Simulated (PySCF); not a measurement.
Someone meant to run DF-PBE0/def2-SV(P) in PySCF on Cl4OW, triplet, at a GFN2-xTB geometry (such geometries of metal compounds can be far from the true shape) (the multiplicity is a formal guess) (core potentials on W).

Input for PySCF:
```python
from pyscf import gto, scf, dft

mol = gto.Mole()
mol.atom = '''
    W     0.25704091   -0.07911421   -0.14061006
    O     1.67341971   -0.51505920   -0.91541710
    Cl    0.35727403   -0.50247166    2.15030814
    Cl   -1.31046181    0.79585182   -1.62888222
    Cl   -1.25259048   -1.85307778   -0.03267149
    Cl    0.29940269    2.14645794    0.55409741
'''
mol.basis = 'def2-sv(p)'
mol.ecp = {'W': 'def2-sv(p)'}
mol.spin = 2
mol.verbose = 4
mol.build()

mf = dft.UKS(mol)
mf.functional = 'pbe0'
mf = mf.density_fit(auxbasis='def2-universal-jkfit')
mf.kernel()
```

Output, abridged:

```
PySCF version 2.14.0

[INPUT] verbose = 4
[INPUT] num. atoms = 6
[INPUT] num. electrons = 90
[INPUT] charge = 0
[INPUT] spin (= nelec alpha-beta = 2S) = 2
[INPUT] symmetry False subgroup None
[INPUT] Mole.unit = angstrom
[INPUT] Symbol           X                Y                Z      unit          X                Y                Z       unit  Magmom
[INPUT]  1 W      0.257040910000  -0.079114210000  -0.140610060000 AA    0.485736922709  -0.149504189461  -0.265714503759 Bohr   0.0
[INPUT]  2 O      1.673419710000  -0.515059200000  -0.915417100000 AA    3.162304943349  -0.973320825938  -1.729887608744 Bohr   0.0
[INPUT]  3 Cl     0.357274030000  -0.502471660000   2.150308140000 AA    0.675150068120  -0.949533822756   4.063493468023 Bohr   0.0
[INPUT]  4 Cl    -1.310461810000   0.795851820000  -1.628882220000 AA   -2.476413917602   1.503941975537  -3.078141284974 Bohr   0.0
[INPUT]  5 Cl    -1.252590480000  -1.853077780000  -0.032671490000 AA   -2.367052953437  -3.501809491717  -0.061740168181 Bohr   0.0
[INPUT]  6 Cl     0.299402690000   2.146457940000   0.554097410000 AA    0.565789085058   4.056217644498   1.047092351231 Bohr   0.0

nuclear repulsion = 608.22953659254
number of shells = 49
number of NR pGTOs = 218
number of NR cGTOs = 111
basis = def2-sv(p)
ecp = {'W': 'def2-sv(p)'}

******** <class 'pyscf.df.df_jk.DFUKS'> ********
method = DFUKS
initial guess = minao
damping factor = 0
level_shift factor = 0
DIIS = <class 'pyscf.scf.diis.CDIIS'>
diis_start_cycle = 1
diis_space = 8
diis_damp = 0
SCF conv_tol = 1e-09
SCF conv_tol_grad = None
SCF max_cycles = 50
direct_scf = False
number electrons alpha = 46  beta = 44
XC library pyscf.dft.libxc version 7.1.2
    S. Lehtola, C. Steigemann, M. J. T. Oliveira, and M. A. L. Marques,  SoftwareX 7, 1–5 (2018)
XC functionals = LDA,VWN
    P. A. M. Dirac,  Math. Proc. Cambridge Philos. Soc. 26, 376 (1930)
    F. Bloch,  Z. Phys. 57, 545 (1929)
    S. H. Vosko, L. Wilk, and M. Nusair,  Can. J. Phys. 58, 1200 (1980)
radial grids:
    Treutler-Ahlrichs [JCP 102, 346 (1995); DOI:10.1063/1.469408] (M4) radial grids

becke partition: Becke, JCP 88, 2547 (1988); DOI:10.1063/1.454033
pruning grids: <function nwchem_prune>
grids dens level: 3
symmetrized grids: False
atomic radii adjust function: <function treutler_atomic_radii_adjust>
small_rho_cutoff = 0
<class 'pyscf.df.df_jk.DFUKS'> does not have attributes  functional
Set gradient conv threshold to 3.16228e-05
tot grids = 113912
init E= -1963.95991840491

cycle= 1 E= -1975.82814281109  delta_E= -11.9  |g|= 0.783  |ddm|= 5.25

cycle= 2 E= -1970.04382672245  delta_E= 5.78  |g|= 2.87  |ddm|= 2.83

cycle= 3 E= -1976.02120464879  delta_E= -5.98  |g|= 0.367  |ddm|= 2.69

cycle= 4 E= -1976.08102418366  delta_E= -0.0598  |g|= 0.152  |ddm|= 0.506

cycle= 5 E= -1976.08013470832  delta_E= 0.000889  |g|= 0.145  |ddm|= 0.256

cycle= 6 E= -1976.09106320238  delta_E= -0.0109  |g|= 0.0343  |ddm|= 0.173

cycle= 7 E= -1976.09134634113  delta_E= -0.000283  |g|= 0.0244  |ddm|= 0.033

cycle= 8 E= -1976.09129922288  delta_E= 4.71e-05  |g|= 0.0208  |ddm|= 0.0407

cycle= 9 E= -1976.09154323276  delta_E= -0.000244  |g|= 0.0112  |ddm|= 0.0369

cycle= 10 E= -1976.09157871649  delta_E= -3.55e-05  |g|= 0.00498  |ddm|= 0.0138

cycle= 11 E= -1976.09159776083  delta_E= -1.9e-05  |g|= 0.00135  |ddm|= 0.0115

cycle= 12 E= -1976.09159904137  delta_E= -1.28e-06  |g|= 0.000271  |ddm|= 0.00235

cycle= 13 E= -1976.09159907637  delta_E= -3.5e-08  |g|= 6.02e-05  |ddm|= 0.000308

cycle= 14 E= -1976.09159907798  delta_E= -1.61e-09  |g|= 4.14e-05  |ddm|= 0.000133

cycle= 15 E= -1976.09159907923  delta_E= -1.25e-09  |g|= 9.87e-06  |ddm|= 6.49e-05

cycle= 16 E= -1976.09159907931  delta_E= -7.82e-11  |g|= 4.52e-06  |ddm|= 2.06e-05

Extra cycle  E= -1976.09159907923  delta_E= 7.64e-11  |g|= 1.31e-05  |ddm|= 2.02e-05
converged SCF energy = -1976.09159907923  <S^2> = 2.0027217  2S+1 = 3.0018139
```

Task: Find the mistake and give the fix.

Result: The functional was set on a name that is no attribute, so the default LDA ran. The run ends without an error, but with the wrong result: -1976.09160 Eh against -1981.91398 Eh for the correct input (5.82 Eh). Signs: functional in use LDA,VWN in place of pbe0; <S^2> 2.00 in place of 2.01. Mend: mf.xc.
```diff
 mf = dft.UKS(mol)
-mf.functional = 'pbe0'
+mf.xc = 'pbe0'
 mf = mf.density_fit(auxbasis='def2-universal-jkfit')
```
